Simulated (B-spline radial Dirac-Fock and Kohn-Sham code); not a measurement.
## Electron momentum distribution of Rn⁵⁰⁺: Compton profiles

System: the Rn⁵⁰⁺ ion in the configuration [Ar] 3d10 4s2 4p6.

Method: the impulse approximation on relativistic Hartree-Fock (Dirac-Fock) wave functions, averaged over the configuration. Computed with a radial B-spline solver. pz is in atomic units of momentum; subshell profiles are per electron, for a selection of subshells; open shells are spread over both j values by their weights.

```
 pz   J total   J 2p1/2   J 3p3/2   J 3d3/2   J 4p3/2
  0     1.440    0.0142    0.0400    0.0259    0.0732
0.5     1.436    0.0142    0.0400    0.0259    0.0732
0.6     1.434    0.0142    0.0400    0.0259    0.0732
0.8     1.429    0.0142    0.0400    0.0259    0.0732
  1     1.422    0.0142    0.0400    0.0259    0.0731
1.2     1.415    0.0142    0.0400    0.0259    0.0730
1.4     1.405    0.0142    0.0400    0.0259    0.0728
1.6     1.395    0.0142    0.0400    0.0259    0.0725
1.8     1.383    0.0142    0.0400    0.0259    0.0721
  2     1.369    0.0142    0.0400    0.0259    0.0716
2.5     1.329    0.0142    0.0399    0.0259    0.0697
  3     1.281    0.0142    0.0397    0.0259    0.0666
  4     1.168    0.0142    0.0390    0.0259    0.0571
  5     1.043    0.0142    0.0377    0.0258    0.0443
  7    0.8220    0.0141    0.0332    0.0255    0.0203
 10    0.6230    0.0139    0.0229    0.0237   0.00777
 15    0.4028    0.0131   0.00784    0.0173   0.00591
 20    0.2419    0.0115   0.00250    0.0101   0.00183
 30    0.1017   0.00763   0.00177   0.00251  0.000535
 40   0.05034   0.00437   0.00117  0.000589  0.000409
 60   0.01671   0.00127  0.000272  4.51e-05  9.94e-05
100  0.003759  0.000146  1.74e-05  1.05e-06  6.22e-06
```

J(0) = 1.440. The 4p3/2 subshell gives the largest part, 20 %.

Mean momentum ⟨p⟩ by subshell (a.u.): 1s1/2 98.3, 2s1/2 35.1, 2p1/2 45.7, 2p3/2 38.2, 3s1/2 17.9, 3p1/2 21.3, 3p3/2 19.1, 3d3/2 22.8, 3d5/2 22.1, 4s1/2 11.0, 4p1/2 12.3, 4p3/2 11.5.
